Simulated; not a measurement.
`F[SiH](Cl)C#[C][GeH3]` + `B1O[SiH2]1` → `[GeH3][SiH]1BO1` + `C#C[SiH](F)Cl`  (formal exchange of groups at a Ge–C bond)

Program: an electronic-structure code. Geometries: PBE0-D4/def2-TZVP. ΔE: electronic, gas phase. CBS: MP2 limit from def2 TZ/QZ plus the TZ coupled-cluster correction, frozen cores. DFT in def2-TZVPP. HSE06 is defined as in plane-wave codes. For Ge outer-core shells are correlated without core-valence functions, which leaves a few kJ/mol of doubt a bond. Scalar relativity is left out up to krypton.

`F[SiH](Cl)C#[C][GeH3]`:

```xyz
10

F     2.678   -0.904    1.738
Si    2.386   -0.215    0.339
Cl    3.205    1.646    0.365
C     0.600   -0.088    0.103
C    -0.595   -0.009   -0.090
Ge   -2.476    0.121   -0.381
H     3.031   -1.013   -0.715
H    -2.787    1.549   -0.837
H    -2.861   -0.892   -1.462
H    -3.182   -0.197    0.940
```

`B1O[SiH2]1`:

Z-matrix (Å, degrees):
```
Si
O 1 1.753
B 1 1.899 2 42.8
H 1 1.482 2 111.3 3 -118.0
H 1 1.482 2 111.3 3 118.0
H 3 1.189 1 165.7 2 -180.0
```

`[GeH3][SiH]1BO1`:

Cartesian coordinates in Å:
```
Ge 0.350 1.594 0.312
Si 0.427 -0.672 -0.388
B -0.746 -2.053 0.204
O -1.173 -1.292 -0.808
H 0.020 2.531 -0.861
H -0.716 1.758 1.406
H 1.720 1.995 0.886
H 1.363 -0.889 -1.524
H -1.245 -2.971 0.772
```

`C#C[SiH](F)Cl`:

Cartesian coordinates in Å:
```
C 0.171 1.525 -1.271
C 0.038 0.592 -0.519
Si -0.140 -0.837 0.573
F -1.617 -0.861 1.148
Cl 1.152 -0.669 2.132
H 0.288 2.354 -1.932
H 0.108 -2.105 -0.131
```

Question: Is it downhill or uphill in electronic energy at CCSD(T)/CBS, and by how much? (An estimate is asked.)

Answer: Computed: Nearly level: ΔE = -0.01 eV.

Question: What do these levels give: PBE-D4, r2SCANh-D4, ωB97X-V, r2SCANh, HSE06, HF/def2-SVP, MP2/def2-SVP, CCSD/def2-SVP, HF/def2-TZVPP, HF/def2-QZVPP, SCS-MP2/def2-QZVPP, HF/CBS(def2)? (An estimate is asked.)

Answer: Computed: PBE-D4 -0.14, r2SCANh-D4 -0.06, ωB97X-V -0.01, r2SCANh -0.06, HSE06 -0.09, HF/def2-SVP 0.12, MP2/def2-SVP 0.09, CCSD/def2-SVP 0.05, HF/def2-TZVPP 0.14, HF/def2-QZVPP 0.14, SCS-MP2/def2-QZVPP 0.09, HF/CBS(def2) 0.14 eV.

Largest T1 diagnostic among the species: 0.017.

In def2-TZVPP, CCSD(T) changes the Hartree–Fock value by −0.10 eV (the triples alone add −0.01 eV) and MP2 changes it by −0.05 eV. From BLYP to BHLYP (50 % exact exchange), in def2-TZVPP and without D4, ΔE moves by +0.08 eV. At CCSD(T), def2-SVP lies +0.06 eV from the extrapolated value and def2-TZVPP +0.05 eV.

Wall-clock times of runs on species here (6 to 10 atoms): PBE-D4/def2-TZVPP single point (4 runs), 0.8 to 6.5 s each on 2 to 4 threads; r2SCANh-D4/def2-TZVPP single point (4 runs), 1.4 to 15 s each on 2 to 4 threads; MP2/def2-QZVPP single point (4 runs), 6 to 13 s each on 2 to 4 threads, plus one NVIDIA H100 GPU for one of the runs; PBE0-D4/def2-TZVP vibrational analysis (4 runs), 34 s to 1.7 min each on 2 to 4 threads, plus one NVIDIA H100 GPU for one of the runs. They ran on AMD EPYC 9R45 or Arm Neoverse V1 (where recorded). Some hosts and some GPUs were shared with other jobs. The program was a development build.
